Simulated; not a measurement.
Values are calculated unless marked as measured or tabulated.
Problem. Coulomb parameter of the 3d shell of neutral manganese in the model configuration [Ar] 3d5.5 4s1.5, as a second difference U = [E(n + 0.5) + E(n - 0.5) - 2 E(n)] / (0.5)^2 with all orbitals relaxed. "Bare": the charge of the atom changes with n. "Screened": the 4s shell takes up the change at fixed total charge, which measures U(3d,3d) + U(4s,4s) - 2 U(3d,4s). Level of theory: scalar-relativistic Kohn-Sham, PBE, spin-unpolarised, spherical densities, point nucleus (a radial shooting solver on a logarithmic mesh with Libxc functionals). Estimate both.

Solution. U(bare) = 10.345 eV, U(screened by 4s) = 2.424 eV, against the Slater integral F0(3d,3d) = 20.067 eV with frozen orbitals. The step up makes a negative ion, whose loosely bound charge lowers the bare value.

Time and hardware: 5 timed runs behind this needed 0.08 to 0.13 s of wall time each (median 0.09 s), on one thread (processor not recorded).
